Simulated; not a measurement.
A set of 12 reactions (isomerisation), with CCSD(T)/CBS values in kJ/mol:

| reaction | ΔE |
| --- | --- |
| `SC1OCO1` → `O=COCS` | -132.4 |
| `B[SiH2]C(O)F` → `CBO[SiH2]F` | -582.3 |
| `SC1=NC1` → `CN=C=S` | -158.4 |
| `O=CCC1CO1` → `COC1C=CO1` | 73.2 |
| `C#CS(C)=O` → `OCC#CS` | -87.1 |
| `CC1(C)COC1` → `CC(=O)C(C)C` | -109.7 |
| `BB[SiH2]F` → `B[SiH](B)F` | 34.4 |
| `C[C@H]1N[Si@H]1C` → `C/C([SiH3])=C\N` | 10.8 |
| `O[Si]1(Cl)CO1` → `O=C[SiH](O)Cl` | 35.2 |
| `[SiH3][C@H]1C[C@@H]1Cl` → `[SiH3]/C=C\CCl` | -24.1 |
| `[CH3][GeH]([CH3])[C]#N` → `N=C1C[CH]1[GeH3]` | 240.9 |
| `[SiH3]N[SiH2]O[SiH3]` → `N[SiH](O)[SiH2][SiH3]` | 158.0 |

Program: an electronic-structure code. Geometries: PBE0-D4/def2-TZVP. ΔE: electronic, gas phase. CBS: MP2 limit from def2 TZ/QZ plus the TZ coupled-cluster correction, frozen cores. This one scheme is used for every species. Double bonds are as drawn, so ΔE can hold a change between cis and trans. Functionals use def2-TZVPP. B3LYP here is the variant with VWN-RPA as its local correlation; programs differ in this. For Ge outer-core shells are correlated without core-valence functions, which leaves a few kJ/mol of doubt a bond. Scalar relativity is left out up to krypton. One conformer a species, not always the lowest.

(1) Give the mean, mean absolute and largest difference (level minus CCSD(T)/CBS, kJ/mol) for: PBE-D4, PBE0-D4, B3LYP-D4, ωB97X-V, r2SCAN, B3LYP, HF/def2-TZVPP, MP2/def2-TZVPP, SCS-MP2/def2-TZVPP, CCSD(T)/def2-TZVPP, HF/def2-QZVPP, MP2/def2-QZVPP, HF/CBS(def2), CCSD/CBS(def2). (An estimate is asked.)

The largest T1 diagnostic in the set is 0.016, for `CN=C=S` (customary mark 0.02).

CCSD(T)/CBS is a level of theory with its own doubt, and the functionals carry their triple-zeta basis error, so these figures describe this set and don't rank the functionals.

## Answers

(1) The calculation gave: 
| level | mean | mean absolute | largest |
| --- | --- | --- | --- |
| PBE-D4 | -3.0 | 14.4 | -48.0 |
| PBE0-D4 | -1.1 | 13.0 | -39.5 |
| B3LYP-D4 | -6.0 | 9.8 | -20.5 |
| ωB97X-V | 3.1 | 9.0 | 22.6 |
| r2SCAN | -2.1 | 9.5 | -28.0 |
| B3LYP | -7.0 | 10.6 | -23.0 |
| HF/def2-TZVPP | -6.5 | 19.7 | 43.1 |
| MP2/def2-TZVPP | 2.3 | 8.3 | -18.1 |
| SCS-MP2/def2-TZVPP | 2.2 | 7.3 | 22.7 |
| CCSD(T)/def2-TZVPP | 0.0 | 3.3 | -12.5 |
| HF/def2-QZVPP | -6.2 | 19.7 | 47.3 |
| MP2/def2-QZVPP | 2.4 | 8.6 | -23.3 |
| HF/CBS(def2) | -6.1 | 19.7 | 47.9 |
| CCSD/CBS(def2) | 0.5 | 2.5 | -7.7 |

Wall times of runs on species here (7 to 16 atoms): PBE-D4/def2-TZVPP single point (24 runs), 1.8 to 15 s each on 2 to 4 threads, plus one NVIDIA H100 GPU for 4 of the runs; wB97X-V/def2-TZVPP single point (24 runs), 3.5 to 43 s each on 2 to 4 threads, plus one NVIDIA H100 GPU for 4 of the runs; MP2/def2-QZVPP single point (23 runs), 7 s to 1.7 min each on 2 to 4 threads, plus one NVIDIA H100 GPU for 4 of the runs; PBE0-D4/def2-TZVP vibrational analysis (15 runs), 66 s to 7 min each on 2 to 4 threads, plus one NVIDIA H100 GPU for one of the runs. They ran on various AMD EPYC, Arm Neoverse and Intel Xeon processors (where recorded). Some hosts and some GPUs were shared, and the program was a development build.
